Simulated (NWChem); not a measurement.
AlNH3ClF2; SMILES of its parts N.[F][Al]([F])[Cl]

```xyz
8

Al     0.0175    -0.2555     0.2707
F      1.5518    -0.6964     0.7626
F     -1.2558    -1.0992     0.9469
Cl    -0.3031     1.7953    -0.1307
N      0.0125    -1.0621    -1.5665
H     -0.1363    -0.3529    -2.2866
H     -0.7309    -1.7593    -1.6434
H      0.9048    -1.5251    -1.7508
```
Atoms are numbered in this order, from 1.

Geometry: optimised at PBE0/def2-SVP.

Problem. Give the principal values of the shielding tensors (ppm) of Al1, F2, Cl4, N5 from B3LYP/6-311G** (spherical d), GIAO (NWChem), with their diamagnetic and paramagnetic parts as GIAO splits them.

Solution. 
```csv
atom,σ11,σ22,σ33,isotropic,diamagnetic,paramagnetic
Al1,427.8,512.9,529.0,489.9,795.4,-305.5
F2,293.0,323.7,419.5,345.4,469.7,-124.3
Cl4,947.7,950.7,1102.4,1000.3,1148.7,-148.4
N5,226.8,232.6,237.3,232.3,314.6,-82.3
```
